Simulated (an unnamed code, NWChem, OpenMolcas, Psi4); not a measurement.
# A small benchmark: atomisation enthalpy at 298 K

6 molecules holding an element from Na to Cl; the atomisation enthalpy at 298 K in kJ/mol, computed less measured. Shapes, held fixed at every level: PBE0-D4/def2-TZVP. Flexible molecules stand in one conformer, not always the lowest. Thermal terms are harmonic and unscaled (PBE0-D4/def2-TZVP); the spin-orbit lowering of the free atoms is taken from their spectra. Programs: unnamed code, NWChem 7.3.0, OpenMolcas 26.06, Psi4 1.11. A level may come from different programs for different species; with the same settings they agree closely. Measured values: Active Thermochemical Tables, CRC Handbook of Chemistry and Physics, NIST-JANAF tables.

Levels: A = SVWN5/cc-pVDZ; B = revPBE/cc-pVDZ; C = BHLYP-D4/def2-TZVPP.

```
                           molecule  from tabulated heats     A     B     C
          C2H3ClO (acetyl chloride)                  2700  +446   -40  -128
C2H2Cl4 (1,1,2,2-tetrachloroethane)                  2504  +471   -97  -144
       C2H4Cl2 (1,1-dichloroethane)                  2676  +391   -85   -90
 Si(CH3)Cl3 (methyltrichlorosilane)                  2714  +320  -142   -42
               C2H6S2 (SMILES CSSC)                  3320  +433  -132   -96
             C3H8S (2-propanethiol)                  4248  +528  -149  -100
```

Question: Which level does best on this set, which worst, and which err to one side?

Answer: 
| level | kind | mean error | mean absolute error | worst case |
| --- | --- | --- | --- | --- |
| SVWN5/cc-pVDZ | LDA | +431.5 | 431.5 | C3H8S |
| revPBE/cc-pVDZ | GGA | -107.5 | 107.5 | C3H8S |
| BHLYP-D4/def2-TZVPP | global hybrid | -100.0 | 100.0 | C2H2Cl4 |

On this set BHLYP-D4/def2-TZVPP has the smallest mean absolute error and SVWN5/cc-pVDZ the largest. SVWN5/cc-pVDZ is too high in 6 of 6; revPBE/cc-pVDZ is too low in 6 of 6; BHLYP-D4/def2-TZVPP is too low in 6 of 6. The heats of C2H2Cl4 (1,1,2,2-tetrachloroethane) come from older tables and can be uncertain by 10 kJ/mol or more. Heats of the atoms come from ATcT where it has them. The levels differ in basis as well as in method. The tabulated value of Si(CH3)Cl3 is in doubt (older tables, estimates, or at odds with other calculations) and kept here. Over the 5 molecules whose values aren't doubted the mean absolute errors are A 453.8; B 100.6; C 111.6. The smallest two are near a tie. The set is small.

Time and hardware: 111 timed runs behind this, on 1 to 4 threads of various AMD EPYC, Arm Neoverse and Intel Xeon processors (where recorded). For example: BHLYP-D4/def2-TZVPP single point in the unnamed code (6 runs, 7 to 12 atoms), 1.3 to 10 s each on 2 to 4 threads; PBE0-D4/def2-TZVP vibrational analysis in the unnamed code (6 runs, 7 to 12 atoms), 40 s to 9.3 min each on 2 to 4 threads. The times give a sense of scale. Some hosts were shared with other jobs. The unnamed code was a development build.
